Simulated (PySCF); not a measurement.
Al(F)3(OH2) (AlF₃H₂O), SMILES O.[F][Al]([F])[F] (of its parts, which are bonded in the computed structure), neutral, multiplicity 1.

Geometry optimised at PBE-D3(BJ)/def2-SVP.

Level of theory: PBE0/def2-TZVP (PySCF).

Symmetry labels are those of the subgroup Cs that the program uses (full group Cs).

**Question.** List the valence orbital energies around the gap with their symmetry. (An estimate is asked for; the answer gives what the named calculation found.)

**Answer.** 
```json
[
 {"orbital": "HOMO−7", "symmetry": "A\"", "energy (eV)": "-12.31"},
 {"orbital": "HOMO−6", "symmetry": "A'", "energy (eV)": "-12.15"},
 {"orbital": "HOMO−5", "symmetry": "A'", "energy (eV)": "-11.43"},
 {"orbital": "HOMO−4", "symmetry": "A\"", "energy (eV)": "-11.36"},
 {"orbital": "HOMO−3", "symmetry": "A'", "energy (eV)": "-11.27"},
 {"orbital": "HOMO−2", "symmetry": "A\"", "energy (eV)": "-11.20"},
 {"orbital": "HOMO−1", "symmetry": "A'", "energy (eV)": "-11.00"},
 {"orbital": "HOMO", "symmetry": "A\"", "energy (eV)": "-10.73"},
 {"orbital": "LUMO", "symmetry": "A'", "energy (eV)": "-0.91"},
 {"orbital": "LUMO+1", "symmetry": "A'", "energy (eV)": "0.87"},
 {"orbital": "LUMO+2", "symmetry": "A\"", "energy (eV)": "1.33"},
 {"orbital": "LUMO+3", "symmetry": "A'", "energy (eV)": "2.38"}
]
```
